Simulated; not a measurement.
Born–Oppenheimer molecular dynamics of CH2SeSi (5 atoms, charge 0, multiplicity 1). It starts at the highest image of a converged band, a first-order saddle point between two minima.

The calculation used an electronic-structure code, UKS PBE-D4/def2-SVP.

```yaml
ensemble: NVE (velocity Verlet)
time_step: 0.5 fs
steps_asked: 200
starting_velocities_drawn_for: 100 K
seed: 3917
```

Frames 0.5 fs apart, positions in Å.

Velocities at 90 fs (Å/ps):

```
C 0.63 18.17 1.76
Si -0.61 -5.96 1.66
Se 0.67 0.08 -0.04
H 0.59 -61.05 -55.36
H -43.79 4.61 -8.82
```

```xyz
5
Properties=species:S:1:pos:R:3 time_fs=90 energy_less_start_eV=-0.686 T=1872
C -0.904 -0.676 0.903
Si 0.041 0.404 0.005
Se 1.751 -0.901 -0.051
H -0.821 -1.636 1.822
H 0.226 1.847 -0.366
5
Properties=species:S:1:pos:R:3 time_fs=90.5 energy_less_start_eV=-0.681 T=1859
C -0.904 -0.667 0.905
Si 0.041 0.401 0.006
Se 1.751 -0.901 -0.051
H -0.821 -1.663 1.791
H 0.203 1.849 -0.370
5
Properties=species:S:1:pos:R:3 time_fs=91 energy_less_start_eV=-0.718 T=1956
C -0.904 -0.659 0.906
Si 0.041 0.398 0.007
Se 1.751 -0.901 -0.051
H -0.823 -1.682 1.752
H 0.178 1.851 -0.375
5
Properties=species:S:1:pos:R:3 time_fs=91.5 energy_less_start_eV=-0.798 T=2160
C -0.903 -0.652 0.909
Si 0.041 0.395 0.008
Se 1.752 -0.901 -0.051
H -0.826 -1.693 1.707
H 0.152 1.852 -0.379
5
Properties=species:S:1:pos:R:3 time_fs=92 energy_less_start_eV=-0.913 T=2456
C -0.903 -0.646 0.912
Si 0.041 0.393 0.008
Se 1.752 -0.901 -0.051
H -0.830 -1.696 1.656
H 0.124 1.853 -0.384
5
Properties=species:S:1:pos:R:3 time_fs=92.5 energy_less_start_eV=-1.055 T=2819
C -0.903 -0.640 0.916
Si 0.041 0.390 0.009
Se 1.752 -0.901 -0.051
H -0.836 -1.691 1.599
H 0.094 1.853 -0.389
5
Properties=species:S:1:pos:R:3 time_fs=93 energy_less_start_eV=-1.204 T=3199
C -0.903 -0.635 0.921
Si 0.041 0.388 0.009
Se 1.753 -0.901 -0.051
H -0.843 -1.679 1.538
H 0.063 1.853 -0.393
5
Properties=species:S:1:pos:R:3 time_fs=93.5 energy_less_start_eV=-1.335 T=3531
C -0.903 -0.631 0.926
Si 0.042 0.386 0.010
Se 1.753 -0.901 -0.051
H -0.851 -1.661 1.473
H 0.031 1.851 -0.397
5
Properties=species:S:1:pos:R:3 time_fs=94 energy_less_start_eV=-1.415 T=3732
C -0.903 -0.628 0.931
Si 0.042 0.384 0.010
Se 1.754 -0.901 -0.051
H -0.861 -1.639 1.406
H -0.002 1.848 -0.401
5
Properties=species:S:1:pos:R:3 time_fs=94.5 energy_less_start_eV=-1.416 T=3734
C -0.904 -0.625 0.936
Si 0.043 0.382 0.011
Se 1.754 -0.901 -0.051
H -0.872 -1.616 1.338
H -0.036 1.844 -0.404
5
Properties=species:S:1:pos:R:3 time_fs=95 energy_less_start_eV=-1.336 T=3534
C -0.904 -0.622 0.942
Si 0.043 0.380 0.011
Se 1.754 -0.901 -0.051
H -0.884 -1.595 1.272
H -0.071 1.839 -0.408
5
Properties=species:S:1:pos:R:3 time_fs=95.5 energy_less_start_eV=-1.218 T=3243
C -0.905 -0.619 0.948
Si 0.044 0.379 0.011
Se 1.755 -0.901 -0.051
H -0.898 -1.581 1.208
H -0.106 1.833 -0.411
```

Of the whole run (100 fs, mean temperature of the second half 2330 K): The conserved energy stayed within 1.5 meV per atom of its start (net change -0.011 meV per atom), so the integration is sound. The kinetic energy rose, since the run started high on the potential surface and went downhill. A run of 0.1 ps of so small a system gives no equilibrium averages.

The run took 16 min on 2 threads of AMD EPYC (Zen 3), with other jobs on the host, peak memory 0.17 GiB.
